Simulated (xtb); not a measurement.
C4H10Ga (SMILES C[CH2][Ga+][CH2]C), charge +1, singlet, geometry from GFN2-xTB (such geometries of metal compounds can be far from the true shape), atoms displaced at random by about 0.06 Å a coordinate; GFN2-xTB (xtb).

A correct input:

Here is a job for xtb.
```
$ xtb mol.xyz --gfn 2 --chrg 1 --uhf 0 --opt --json

# file mol.xyz
15

Ga     0.00211630     0.15204087     0.19664138
C      1.70987013    -0.83012591     0.94417768
C      1.86537502    -2.42124253     0.59966908
H      1.52690569    -0.69947485     1.92096808
H      2.48194322    -0.26050589     0.67088580
H      1.86851698    -2.47512589    -0.49364466
H      0.94699769    -2.91444286     0.82136149
H      2.67739701    -2.77825486     1.05024969
C     -1.82371511     0.95548669    -0.70028994
C     -1.49004161     2.26542585    -1.26113053
H     -2.46231512     1.03310442     0.10361821
H     -2.25380406     0.20111601    -1.43658618
H     -0.83874277     2.16247843    -2.23810153
H     -1.05981979     2.99757890    -0.51141447
H     -2.30968751     2.63765816    -1.78003402
```

It converges to -14.40259 Eh.

Edit:
```diff
-$ xtb mol.xyz --gfn 2 --chrg 1 --uhf 0 --opt --json
+$ xtb mol.xyz --gfn 2 --chrg 1 --uhf 0 --opt --gnf2 --json
```

### Question
What happens when this is run?

### Answer
An option is misspelt. The program ignores the option; the run is otherwise unchanged.

Edit:
```diff
-$ xtb mol.xyz --gfn 2 --chrg 1 --uhf 0 --opt --json
+$ xtb mol.xyz --gfn 3 --chrg 1 --uhf 0 --opt --json
```

### Question
Predict the outcome of the edited job.

### Answer
--gfn 3 names no method. The program accepts it and gives the same energy as the correct input, -14.40259 Eh, so here the slip does no harm.

Edit:
```diff
-$ xtb mol.xyz --gfn 2 --chrg 1 --uhf 0 --opt --json
+$ xtb mol.xyz --gfn 2 --chrg 1 --uhf 0 --opt --cycles 2 --json
```

### Question
What happens when this is run?

### Answer
--cycles 2 stops the optimiser early. The run doesn't converge: `*** FAILED TO CONVERGE GEOMETRY OPTIMIZATION IN 2 ITERATIONS ***`.
